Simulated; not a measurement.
Computed with an electronic-structure code on PBE0-D4/def2-TZVP structures; ΔE is electronic, products minus reactants. CCSD(T)/CBS is the MP2 limit (def2-TZVPP, def2-QZVPP) plus CCSD(T) − MP2 in def2-TZVPP, frozen cores. DFT in def2-TZVPP. For Se outer-core shells are correlated without core-valence functions, which leaves a few kJ/mol of doubt a bond. Scalar relativity is left out up to krypton. One conformer a species, not always the lowest.

Reaction (substitution at a C–C bond): `CC(F)C=[Se]` + `C=CN[SiH2]Cl` → `C=CN(C)[SiH2]Cl` + `FCC=[Se]`

```json
{"species": "`CC(F)C=[Se]`", "B2PLYP energy (Eh)": "-2618.24006"}
{"species": "`C=CN[SiH2]Cl`", "B2PLYP energy (Eh)": "-884.03356"}
{"species": "`C=CN(C)[SiH2]Cl`", "B2PLYP energy (Eh)": "-923.31379"}
{"species": "`FCC=[Se]`", "B2PLYP energy (Eh)": "-2578.94425"}
```

Task: Work out ΔE.

Result: ΔE = (-923.31379) + (-2578.94425) − (-2618.24006) − (-884.03356) = 0.01558 Eh = +40.9 kJ/mol. CCSD(T)/CBS gives +41.1 kJ/mol.

Largest T1 diagnostic among the species: 0.014.

In def2-TZVPP, CCSD(T) changes the Hartree–Fock value by −6.5 kJ/mol (the triples alone add −1.3 kJ/mol) and MP2 changes it by −6.8 kJ/mol. The D4 term adds −5.1 kJ/mol with B3LYP and −2.8 kJ/mol with PBE0; it sums over pairs of atoms, weighted by their polarisabilities, and B3LYP, whose exchange is more repulsive, gets the larger term.

B3LYP here is the variant with VWN-RPA as its local correlation; programs differ in this.

Wall times of runs on species here (7 to 14 atoms): PBE0-D4/def2-TZVPP single point (4 runs), 1.7 to 9 s each on 2 to 4 threads; PBE0-D4/def2-TZVP vibrational analysis (3 runs), 85 s to 2 min each on 2 to 4 threads, plus one NVIDIA H100 GPU for one of the runs. They ran on Arm Neoverse V1 or Arm Neoverse V2 (where recorded). Some hosts and some GPUs were shared, and the program was a development build.
